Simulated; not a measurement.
## Nudged elastic band run: F₃H₃OSSi

Input:

```yaml
crystal:
  periodic: [false, false, false]
  atoms:
    - { symbol: Si, position_ang: [-0.24714, 0.269767, -0.013583] }
    - { symbol: O, position_ang: [-0.228953, 0.137831, 1.63071] }
    - { symbol: H, position_ang: [-0.792971, 0.773358, 2.105278] }
    - { symbol: F, position_ang: [1.203148, 0.669353, -0.596576] }
    - { symbol: F, position_ang: [-1.311408, 1.403539, -0.474327] }
    - { symbol: F, position_ang: [-0.681418, -1.13549, -0.687865] }
    - { symbol: S, position_ang: [1.809334, -3.008521, 1.374804] }
    - { symbol: H, position_ang: [0.721033, -3.269236, 0.59974] }
    - { symbol: H, position_ang: [1.076275, -2.196701, 2.18622] }
basis:
  gaussian: { orbitals: def2-SVP }
hamiltonian:
  xc: revpbe
neb:
  order_check: false
  images: 9
  f_tol: 0.03
  max_iterations: 60
  final_atoms:
    - { symbol: Si, position_ang: [0.0605555, -0.75193455, -0.04835998] }
    - { symbol: O, position_ang: [0.22012781, -0.07633321, 2.33499701] }
    - { symbol: H, position_ang: [0.71593711, 0.75966877, 2.2274226] }
    - { symbol: F, position_ang: [0.96891984, 0.61109753, -0.10783522] }
    - { symbol: F, position_ang: [-1.48025526, -0.3346457, 0.32326148] }
    - { symbol: F, position_ang: [-0.05815216, -1.16388243, -1.62922386] }
    - { symbol: S, position_ang: [0.88942132, -2.48002154, 0.87173827] }
    - { symbol: H, position_ang: [0.93373151, -3.13503666, -0.32447571] }
    - { symbol: H, position_ang: [-0.70238568, 0.21498778, 2.47687642] }
  initial_path:
    images:
      - { positions_ang: [[-0.24714, 0.269767, -0.013583], [-0.228953, 0.137831, 1.63071], [-0.792971, 0.773358, 2.105278], [1.203148, 0.669353, -0.596576], [-1.311408, 1.403539, -0.474327], [-0.681418, -1.13549, -0.687865], [1.809334, -3.008521, 1.374804], [0.721033, -3.269236, 0.59974], [1.076275, -2.196701, 2.18622]] }
      - { positions_ang: [[-0.20358761, 0.21403338, -0.01109027], [-0.18071422, 0.11144603, 1.71024799], [-0.81112876, 0.56012741, 2.16144903], [1.25421632, 0.5394695, -0.58955411], [-1.21258207, 1.3764235, -0.48424228], [-0.69719707, -1.17362247, -0.65152101], [1.70999695, -2.79170243, 1.25208706], [0.68701022, -3.23446827, 0.61342309], [1.00188624, -1.95780666, 2.12360151]] }
      - { positions_ang: [[-0.16003521, 0.15829975, -0.00859755], [-0.13247545, 0.08506105, 1.78978597], [-0.82928652, 0.34689682, 2.21762007], [1.30528464, 0.40958601, -0.58253222], [-1.11375614, 1.349308, -0.49415756], [-0.71297615, -1.21175494, -0.61517703], [1.61065989, -2.57488385, 1.12937011], [0.65298745, -3.19970053, 0.62710619], [0.92749748, -1.71891231, 2.06098301]] }
      - { positions_ang: [[-0.11648282, 0.10256613, -0.00610482], [-0.08423667, 0.05867608, 1.86932396], [-0.84744428, 0.13366623, 2.2737911], [1.35635296, 0.27970251, -0.57551033], [-1.01493021, 1.3221925, -0.50407284], [-0.72875522, -1.24988741, -0.57883304], [1.51132284, -2.35806528, 1.00665317], [0.61896467, -3.1649328, 0.64078928], [0.85310872, -1.48001797, 1.99836452]] }
      - { positions_ang: [[-0.07293042, 0.04683251, -0.0036121], [-0.03599789, 0.03229111, 1.94886195], [-0.86560203, -0.07956436, 2.32996214], [1.40742129, 0.14981902, -0.56848844], [-0.91610428, 1.29507701, -0.51398812], [-0.7445343, -1.28801987, -0.54248905], [1.41198578, -2.14124671, 0.88393622], [0.5849419, -3.13016506, 0.65447237], [0.77871996, -1.24112363, 1.93574603]] }
      - { positions_ang: [[-0.02937803, -0.00890112, -0.00111937], [0.01224088, 0.00590614, 2.02839993], [-0.88375979, -0.29279495, 2.38613317], [1.45848961, 0.01993552, -0.56146655], [-0.81727835, 1.26796151, -0.5239034], [-0.76031337, -1.32615234, -0.50614506], [1.31264873, -1.92442813, 0.76121928], [0.55091912, -3.09539733, 0.66815546], [0.7043312, -1.00222929, 1.87312754]] }
      - { positions_ang: [[-0.01139132, -0.1575078, -0.01056749], [0.05381827, -0.01054173, 2.08971935], [-0.56382041, -0.08230221, 2.35439106], [1.36057565, 0.13816792, -0.47074029], [-0.94987373, 0.94744007, -0.35447042], [-0.61988113, -1.29369836, -0.73076082], [1.22800325, -2.03554682, 0.78332308], [0.6274816, -3.1033252, 0.46962923], [0.42298783, -0.75878587, 1.99387731]] }
      - { positions_ang: [[0.00659538, -0.30611449, -0.02001561], [0.09539566, -0.0269896, 2.15103876], [-0.24388103, 0.12819054, 2.32264894], [1.2626617, 0.25640032, -0.38001402], [-1.08246911, 0.62691863, -0.18503745], [-0.47944888, -1.26124438, -0.95537658], [1.14335776, -2.1466655, 0.80542688], [0.70404408, -3.11125306, 0.27110299], [0.14164445, -0.51534246, 2.11462709]] }
      - { positions_ang: [[0.02458209, -0.45472118, -0.02946374], [0.13697304, -0.04343747, 2.21235818], [0.07605835, 0.33868328, 2.29090683], [1.16474774, 0.37463273, -0.28928775], [-1.21506449, 0.30639718, -0.01560447], [-0.33901664, -1.22879039, -1.17999234], [1.05871228, -2.25778418, 0.82753067], [0.78060655, -3.11918093, 0.07257676], [-0.13969893, -0.27189905, 2.23537687]] }
      - { positions_ang: [[0.0425688, -0.60332786, -0.03891186], [0.17855043, -0.05988534, 2.27367759], [0.39599773, 0.54917603, 2.25916471], [1.06683379, 0.49286513, -0.19856149], [-1.34765988, -0.01412426, 0.1538285], [-0.1985844, -1.19633641, -1.4046081], [0.9740668, -2.36890286, 0.84963447], [0.85716903, -3.12710879, -0.12594948], [-0.4210423, -0.02845563, 2.35612664]] }
      - { positions_ang: [[0.0605555, -0.75193455, -0.04835998], [0.22012781, -0.07633321, 2.33499701], [0.71593711, 0.75966877, 2.2274226], [0.96891984, 0.61109753, -0.10783522], [-1.48025526, -0.3346457, 0.32326148], [-0.05815216, -1.16388243, -1.62922386], [0.88942132, -2.48002154, 0.87173827], [0.93373151, -3.13503666, -0.32447571], [-0.70238568, 0.21498778, 2.47687642]] }
```

Run as:

```bash
$ dft run input.yaml --threads 2 --pin off --max-ram 3072MiB --backend cpu --events-out ev --progress --plain --runs-dir out
```

Output, in part (warnings, iteration lines):

```
NEB end point (image 0): max|allowed force component| = 1.549e-2 eV/Å (the criterion of neb.relax_end_points is 1.000e-2)
NEB end point (image 10): max|allowed force component| = 1.595e-2 eV/Å (the criterion of neb.relax_end_points is 1.000e-2)
NEB iter   1: max|band force component| = 4.250e2 eV/Å  barrier→ = 117.4918 eV  barrier← = 117.2456 eV  Δτ_max = 0.2000 Å  (304 SCF iters)
NEB iter   2: max|band force component| = 1.069e2 eV/Å  barrier→ = 30.0496 eV  barrier← = 29.8034 eV  Δτ_max = 0.2000 Å  (275 SCF iters)
NEB iter   3: max|band force component| = 6.631e1 eV/Å  barrier→ = 15.7803 eV  barrier← = 15.5341 eV  Δτ_max = 0.2000 Å  (281 SCF iters)
NEB iter   4: max|band force component| = 3.193e1 eV/Å  barrier→ = 6.7530 eV  barrier← = 6.5068 eV  Δτ_max = 0.1980 Å  (277 SCF iters)
NEB iter   5: max|band force component| = 1.773e1 eV/Å  barrier→ = 2.7907 eV  barrier← = 2.5445 eV  Δτ_max = 0.2000 Å  (282 SCF iters)
NEB iter   6: max|band force component| = 1.195e1 eV/Å  barrier→ = 2.7399 eV  barrier← = 2.4937 eV  Δτ_max = 0.1012 Å  (284 SCF iters)
NEB iter   7: max|band force component| = 1.010e1 eV/Å  barrier→ = 2.0021 eV  barrier← = 1.7559 eV  Δτ_max = 0.0503 Å  (265 SCF iters)
NEB iter   8: max|band force component| = 6.322e0 eV/Å  barrier→ = 1.3289 eV  barrier← = 1.0827 eV  Δτ_max = 0.1014 Å  (250 SCF iters)
NEB iter   9: max|band force component| = 1.997e0 eV/Å  barrier→ = 1.2178 eV  barrier← = 0.9717 eV  Δτ_max = 0.2000 Å  (251 SCF iters)
NEB iter  10: max|band force component| = 3.278e0 eV/Å  barrier→ = 1.2105 eV  barrier← = 0.9643 eV  Δτ_max = 0.1010 Å  (277 SCF iters)
NEB iter  11: max|band force component| = 2.048e0 eV/Å  barrier→ = 1.0571 eV  barrier← = 0.8109 eV  Δτ_max = 0.1016 Å  (250 SCF iters)
NEB iter  12: max|band force component| = 9.710e-1 eV/Å  barrier→ = 1.0906 eV  barrier← = 0.8444 eV  Δτ_max = 0.1976 Å  (248 SCF iters)
NEB iter  13: max|band force component| = 1.171e0 eV/Å  barrier→ = 1.1652 eV  barrier← = 0.9190 eV  Δτ_max = 0.1006 Å  (258 SCF iters)
NEB iter  14: max|band force component| = 7.129e-1 eV/Å  barrier→ = 1.1676 eV  barrier← = 0.9214 eV  Δτ_max = 0.0979 Å  (247 SCF iters)
NEB iter  15: max|band force component| = 3.682e-1 eV/Å  barrier→ = 1.1713 eV  barrier← = 0.9251 eV  CI = image 3  Δτ_max = 0.2000 Å  (246 SCF iters)
NEB iter  16: max|band force component| = 5.663e-1 eV/Å  barrier→ = 1.2650 eV  barrier← = 1.0188 eV  CI = image 3  Δτ_max = 0.1000 Å  (271 SCF iters)
NEB iter  17: max|band force component| = 3.875e-1 eV/Å  barrier→ = 1.2562 eV  barrier← = 1.0100 eV  CI = image 3  Δτ_max = 0.0967 Å  (249 SCF iters)
NEB iter  18: max|band force component| = 6.203e-1 eV/Å  barrier→ = 1.2449 eV  barrier← = 0.9987 eV  CI = image 3  Δτ_max = 0.0679 Å  (251 SCF iters)
NEB iter  19: max|band force component| = 6.063e-1 eV/Å  barrier→ = 1.2328 eV  barrier← = 0.9866 eV  CI = image 3  Δτ_max = 0.1959 Å  (246 SCF iters)
NEB iter  20: max|band force component| = 4.265e-1 eV/Å  barrier→ = 1.2181 eV  barrier← = 0.9719 eV  CI = image 3  Δτ_max = 0.2000 Å  (257 SCF iters)
NEB iter  21: max|band force component| = 5.755e-1 eV/Å  barrier→ = 1.2057 eV  barrier← = 0.9595 eV  CI = image 3  Δτ_max = 0.0981 Å  (258 SCF iters)
NEB iter  22: max|band force component| = 2.875e-1 eV/Å  barrier→ = 1.1951 eV  barrier← = 0.9489 eV  CI = image 3  Δτ_max = 0.2000 Å  (244 SCF iters)
NEB iter  23: max|band force component| = 6.604e-1 eV/Å  barrier→ = 1.1855 eV  barrier← = 0.9393 eV  CI = image 3  Δτ_max = 0.1005 Å  (251 SCF iters)
NEB iter  24: max|band force component| = 1.886e-1 eV/Å  barrier→ = 1.1762 eV  barrier← = 0.9300 eV  CI = image 3  Δτ_max = 0.2000 Å  (243 SCF iters)
NEB iter  25: max|band force component| = 5.365e-1 eV/Å  barrier→ = 1.1671 eV  barrier← = 0.9209 eV  CI = image 3  Δτ_max = 0.0991 Å  (254 SCF iters)
NEB iter  26: max|band force component| = 1.652e-1 eV/Å  barrier→ = 1.1573 eV  barrier← = 0.9111 eV  CI = image 3  Δτ_max = 0.1022 Å  (241 SCF iters)
NEB iter  27: max|band force component| = 1.885e-1 eV/Å  barrier→ = 1.1476 eV  barrier← = 0.9014 eV  CI = image 3  Δτ_max = 0.0524 Å  (240 SCF iters)
NEB iter  28: max|band force component| = 1.023e-1 eV/Å  barrier→ = 1.1393 eV  barrier← = 0.8931 eV  CI = image 3  Δτ_max = 0.0523 Å  (243 SCF iters)
NEB iter  29: max|band force component| = 9.243e-2 eV/Å  barrier→ = 1.1309 eV  barrier← = 0.8847 eV  CI = image 3  Δτ_max = 0.0522 Å  (246 SCF iters)
NEB iter  30: max|band force component| = 1.186e-1 eV/Å  barrier→ = 1.1251 eV  barrier← = 0.8789 eV  CI = image 3  Δτ_max = 0.0525 Å  (239 SCF iters)
NEB iter  31: max|band force component| = 2.404e-1 eV/Å  barrier→ = 1.1199 eV  barrier← = 0.8737 eV  CI = image 3  Δτ_max = 0.0261 Å  (243 SCF iters)
NEB iter  32: max|band force component| = 3.084e-1 eV/Å  barrier→ = 1.1161 eV  barrier← = 0.8699 eV  CI = image 3  Δτ_max = 0.0519 Å  (244 SCF iters)
NEB iter  33: max|band force component| = 4.510e-1 eV/Å  barrier→ = 1.1130 eV  barrier← = 0.8668 eV  CI = image 3  Δτ_max = 0.1037 Å  (241 SCF iters)
NEB iter  34: max|band force component| = 7.194e-1 eV/Å  barrier→ = 1.1110 eV  barrier← = 0.8648 eV  CI = image 3  Δτ_max = 0.2000 Å  (242 SCF iters)
NEB iter  35: max|band force component| = 9.280e-1 eV/Å  barrier→ = 1.1099 eV  barrier← = 0.8637 eV  CI = image 3  Δτ_max = 0.2000 Å  (258 SCF iters)
NEB iter  36: max|band force component| = 1.147e0 eV/Å  barrier→ = 1.1093 eV  barrier← = 0.8631 eV  CI = image 3  Δτ_max = 0.1976 Å  (257 SCF iters)
NEB iter  37: max|band force component| = 1.984e0 eV/Å  barrier→ = 1.1091 eV  barrier← = 0.8629 eV  CI = image 3  Δτ_max = 0.1971 Å  (255 SCF iters)
NEB iter  38: max|band force component| = 2.248e0 eV/Å  barrier→ = 1.1090 eV  barrier← = 0.8628 eV  CI = image 3  Δτ_max = 0.1963 Å  (250 SCF iters)
NEB iter  39: max|band force component| = 1.331e0 eV/Å  barrier→ = 1.1090 eV  barrier← = 0.8628 eV  CI = image 3  Δτ_max = 0.2000 Å  (240 SCF iters)
NEB iter  40: max|band force component| = 8.513e-1 eV/Å  barrier→ = 1.1090 eV  barrier← = 0.8628 eV  CI = image 3  Δτ_max = 0.1985 Å  (231 SCF iters)
NEB iter  41: max|band force component| = 1.590e0 eV/Å  barrier→ = 1.1090 eV  barrier← = 0.8628 eV  CI = image 3  Δτ_max = 0.1981 Å  (239 SCF iters)
NEB iter  42: max|band force component| = 1.805e0 eV/Å  barrier→ = 1.1090 eV  barrier← = 0.8628 eV  CI = image 3  Δτ_max = 0.1468 Å  (231 SCF iters)
NEB iter  43: max|band force component| = 1.863e0 eV/Å  barrier→ = 1.1090 eV  barrier← = 0.8628 eV  CI = image 3  Δτ_max = 0.2000 Å  (229 SCF iters)
NEB iter  44: max|band force component| = 1.820e0 eV/Å  barrier→ = 1.1090 eV  barrier← = 0.8628 eV  CI = image 3  Δτ_max = 0.2000 Å  (231 SCF iters)
NEB iter  45: max|band force component| = 1.240e0 eV/Å  barrier→ = 1.1090 eV  barrier← = 0.8628 eV  CI = image 3  Δτ_max = 0.1992 Å  (231 SCF iters)
NEB iter  46: max|band force component| = 8.149e-1 eV/Å  barrier→ = 1.1090 eV  barrier← = 0.8628 eV  CI = image 3  Δτ_max = 0.2000 Å  (233 SCF iters)
NEB iter  47: max|band force component| = 2.478e0 eV/Å  barrier→ = 1.2287 eV  barrier← = 0.9825 eV  CI = image 7  Δτ_max = 0.1005 Å  (224 SCF iters)
NEB iter  48: max|band force component| = 2.552e0 eV/Å  barrier→ = 1.2153 eV  barrier← = 0.9691 eV  CI = image 7  Δτ_max = 0.1937 Å  (244 SCF iters)
NEB iter  49: max|band force component| = 1.538e0 eV/Å  barrier→ = 1.1797 eV  barrier← = 0.9335 eV  CI = image 3  Δτ_max = 0.1017 Å  (259 SCF iters)
NEB iter  50: max|band force component| = 8.449e-1 eV/Å  barrier→ = 1.0985 eV  barrier← = 0.8523 eV  CI = image 3  Δτ_max = 0.1852 Å  (251 SCF iters)
NEB iter  51: max|band force component| = 1.174e0 eV/Å  barrier→ = 1.0995 eV  barrier← = 0.8533 eV  CI = image 3  Δτ_max = 0.1955 Å  (256 SCF iters)
NEB iter  52: max|band force component| = 2.118e0 eV/Å  barrier→ = 1.1071 eV  barrier← = 0.8609 eV  CI = image 3  Δτ_max = 0.0999 Å  (262 SCF iters)
NEB iter  53: max|band force component| = 1.222e0 eV/Å  barrier→ = 1.1081 eV  barrier← = 0.8619 eV  CI = image 3  Δτ_max = 0.2000 Å  (246 SCF iters)
NEB iter  54: max|band force component| = 1.286e0 eV/Å  barrier→ = 1.1133 eV  barrier← = 0.8671 eV  CI = image 3  Δτ_max = 0.1978 Å  (252 SCF iters)
NEB iter  55: max|band force component| = 1.194e0 eV/Å  barrier→ = 1.1152 eV  barrier← = 0.8690 eV  CI = image 3  Δτ_max = 0.1984 Å  (247 SCF iters)
NEB iter  56: max|band force component| = 5.786e-1 eV/Å  barrier→ = 1.1149 eV  barrier← = 0.8687 eV  CI = image 3  Δτ_max = 0.1967 Å  (252 SCF iters)
NEB iter  57: max|band force component| = 4.182e-1 eV/Å  barrier→ = 1.1124 eV  barrier← = 0.8662 eV  CI = image 3  Δτ_max = 0.1985 Å  (240 SCF iters)
NEB iter  58: max|band force component| = 5.070e-1 eV/Å  barrier→ = 1.1102 eV  barrier← = 0.8640 eV  CI = image 3  Δτ_max = 0.1984 Å  (249 SCF iters)
NEB iter  59: max|band force component| = 2.886e-1 eV/Å  barrier→ = 1.1094 eV  barrier← = 0.8632 eV  CI = image 3  Δτ_max = 0.1996 Å  (242 SCF iters)
NEB iter  60: max|band force component| = 4.814e-1 eV/Å  barrier→ = 1.1091 eV  barrier← = 0.8629 eV  CI = image 3  Δτ_max = 0.0994 Å  (243 SCF iters)
Error: NEB band did not converge after 60 iterations: max|band force component| = 4.81e-1 eV/Å (threshold 3.0e-2); raise `neb.max_iterations` in a new run, which can start from the last band evaluated (`neb.initial_path`, with `crystal.atoms` and `neb.final_atoms` set to its first and last images), …
```

The run ended unconverged. The band didn't meet its force threshold, so its energies are provisional: the largest band force was still 0.48 eV/Å, and over the last iterations the top stayed at 1.11 eV. The orbitals stay closed-shell, which can raise the energy where a bond breaks towards radicals; this wasn't checked here.

Final band (atoms are numbered from 1 in the order of the input):

```json
{"image": "0", "path coordinate (Å)": "0.00", "energy (kcal/mol)": "0.0", "Si1–O2 (Å)": "1.65", "S7–H9 (Å)": "1.36", "Si1–S7 (Å)": "4.11"}
{"image": "1", "path coordinate (Å)": "0.74", "energy (kcal/mol)": "1.1", "Si1–O2 (Å)": "1.66", "S7–H9 (Å)": "1.36", "Si1–S7 (Å)": "3.58"}
{"image": "2", "path coordinate (Å)": "1.48", "energy (kcal/mol)": "9.3", "Si1–O2 (Å)": "1.69", "S7–H9 (Å)": "1.39", "Si1–S7 (Å)": "2.89"}
{"image": "3", "path coordinate (Å)": "2.22", "energy (kcal/mol)": "25.6", "Si1–O2 (Å)": "1.83", "S7–H9 (Å)": "1.75", "Si1–S7 (Å)": "2.43"}
{"image": "4", "path coordinate (Å)": "3.38", "energy (kcal/mol)": "17.5", "Si1–O2 (Å)": "2.16", "S7–H9 (Å)": "2.25", "Si1–S7 (Å)": "2.23"}
{"image": "5", "path coordinate (Å)": "4.55", "energy (kcal/mol)": "8.3", "Si1–O2 (Å)": "2.55", "S7–H9 (Å)": "2.68", "Si1–S7 (Å)": "2.14"}
{"image": "6", "path coordinate (Å)": "5.71", "energy (kcal/mol)": "7.0", "Si1–O2 (Å)": "2.55", "S7–H9 (Å)": "3.10", "Si1–S7 (Å)": "2.13"}
{"image": "7", "path coordinate (Å)": "6.87", "energy (kcal/mol)": "8.4", "Si1–O2 (Å)": "2.56", "S7–H9 (Å)": "2.87", "Si1–S7 (Å)": "2.14"}
{"image": "8", "path coordinate (Å)": "8.04", "energy (kcal/mol)": "5.7", "Si1–O2 (Å)": "2.48", "S7–H9 (Å)": "3.52", "Si1–S7 (Å)": "2.13"}
{"image": "9", "path coordinate (Å)": "9.20", "energy (kcal/mol)": "7.8", "Si1–O2 (Å)": "2.62", "S7–H9 (Å)": "2.98", "Si1–S7 (Å)": "2.13"}
{"image": "10", "path coordinate (Å)": "10.37", "energy (kcal/mol)": "5.7", "Si1–O2 (Å)": "2.48", "S7–H9 (Å)": "3.52", "Si1–S7 (Å)": "2.13"}
```

Time of the run: 16 min on 2 threads of Arm Neoverse V1 (shared host), peak memory 0.15 GiB.
